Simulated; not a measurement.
# Relaxing a trial structure of C2H7AlFIn

The starting geometry of this gas-phase singlet was optimised with GFN2-xTB.

| atom | x (Å) | y (Å) | z (Å) |
| --- | --- | --- | --- |
| C | -2.5287 | -0.5325 | 0.5838 |
| C | -0.9622 | 1.0410 | -2.1493 |
| Al | -0.9312 | 0.3098 | -0.2313 |
| F | 0.4598 | -0.7950 | -0.2640 |
| In | 1.8417 | 1.0877 | -0.9197 |
| H | -2.7059 | -0.1557 | 1.5973 |
| H | -3.4452 | -0.3263 | 0.0218 |
| H | -2.4606 | -1.6227 | 0.6723 |
| H | -0.1585 | 1.5012 | 0.6512 |
| H | -1.9903 | 1.0321 | -2.5295 |
| H | -0.6524 | 2.1002 | -2.2097 |
| H | -0.3729 | 0.5027 | -2.9116 |

Question: Predict what it relaxes into with B3LYP-D3(BJ)/def2-SVP.

Answer: A new bond forms, giving a structure with F4 bridging In5 and Al3, H9 bridging In5 and Al3, given below by its coordinates. Contacts that close: In5–H9 (2.58 → 2.15 Å).

The energy falls by 0.37 eV over 25 steps:

```json
{"step": "1", "E − E(last) (eV)": "0.372"}
{"step": "4", "E − E(last) (eV)": "0.170"}
{"step": "6", "E − E(last) (eV)": "0.105"}
{"step": "9", "E − E(last) (eV)": "0.051"}
{"step": "12", "E − E(last) (eV)": "0.033"}
{"step": "14", "E − E(last) (eV)": "0.024"}
{"step": "17", "E − E(last) (eV)": "0.004"}
{"step": "20", "E − E(last) (eV)": "0.001"}
{"step": "22", "E − E(last) (eV)": "0.000"}
{"step": "25", "E − E(last) (eV)": "0.000"}
```

Final geometry (Å):

```xyz
12

C    -2.2989   -0.5544    0.5276
C    -1.1948    0.9366   -2.4079
Al   -0.9346    0.3702   -0.5436
F     0.6616   -0.4437   -0.3568
In    1.7057    1.2016    0.8714
H    -1.9462   -0.7898    1.5469
H    -3.2124    0.0573    0.6329
H    -2.6049   -1.5080    0.0618
H    -0.3178    1.7126    0.3702
H    -2.0367    1.6452   -2.5007
H    -0.3028    1.4354   -2.8255
H    -1.4248    0.0793   -3.0654
```

Frequencies at the end are all real (lowest 45 cm⁻¹). Atoms past krypton carry core potentials, without spin–orbit terms. Run with an electronic-structure code, 4.2 min on 2 threads of Intel(R) Xeon(R) Processor @ 2.50GHz (Skylake/Cascade Lake), with other jobs on the host.
